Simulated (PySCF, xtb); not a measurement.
Al(H)2(F)(OMe2) (C2H8AlFO), SMILES COC.[AlH2][F] (of its parts, which are bonded in the computed structure), neutral, multiplicity 1.

Harmonic wavenumbers (cm⁻¹) from GFN2-xTB (xtb) at its own minimum, in rising order: 77, 133, 154, 191, 223, 269, 290, 449, 453, 484, 683, 732, 839, 943, 1064, 1117, 1133, 1151, 1220, 1394, 1404, 1448, 1455, 1467, 1476, 1738, 1774, 2958, 2960, 2966, 2967, 3020, 3036.

Problem. What does ωB97X-D3(BJ)/def2-SVP (PySCF) give at its own minimum? (Estimate from the structure and the level; the computed values follow.)

Solution. 50, 84, 181, 193, 238, 247, 325, 483, 507, 581, 738, 772, 831, 963, 1128, 1167, 1208, 1219, 1293, 1452, 1471, 1474, 1479, 1492, 1500, 1914, 1939, 3063, 3067, 3165, 3169, 3204, 3230. Paired by order, the mean absolute difference is 72 cm⁻¹ and the zero-point energies are 59.6 and 62.7 kcal/mol.
